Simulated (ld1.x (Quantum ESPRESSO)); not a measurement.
phosphorus: RRKJ pseudisation with LDA (PZ), scalar-relativistic reference atom.

- Element: phosphorus
- Generator: ld1.x (Quantum ESPRESSO) 7.5
- Type: norm-conserving RRKJ (Kleinman–Bylander form)
- Functional: LDA (PZ)
- Relativity: scalar-relativistic
- Frozen core: [Ne]
- Valence charge: 5
- Reference configuration: 3s2 3p3
- Partial waves: 3s (bound): rc 1.15 bohr; 3p (bound): rc 1.80 bohr
- Local potential: the p channel
- Core correction: none

All-electron outer shells of the reference configuration (LDA (PZ), scalar-relativistic, ld1.x):

| shell | level (eV) | outermost node (bohr) | outermost maximum (bohr) |
| --- | --- | --- | --- |
| 2s | -173.14 | 0.14 | 0.42 |
| 2p | -124.52 | – | 0.35 |
| 3s | -14.02 | 0.66 | 1.56 |
| 3p | -5.60 | 0.64 | 1.83 |

(1) Is a potential produced?

Results:

(1) No. ld1.x (Quantum ESPRESSO) 7.5 stopped with "compute_chi: n is too large": the Bessel-function wave could not be built (negative determinant in compute_phi), and the routine for χ then failed on it.

Cost: the calculation behind this lasted 0.07 s of wall time on one thread (processor not recorded).
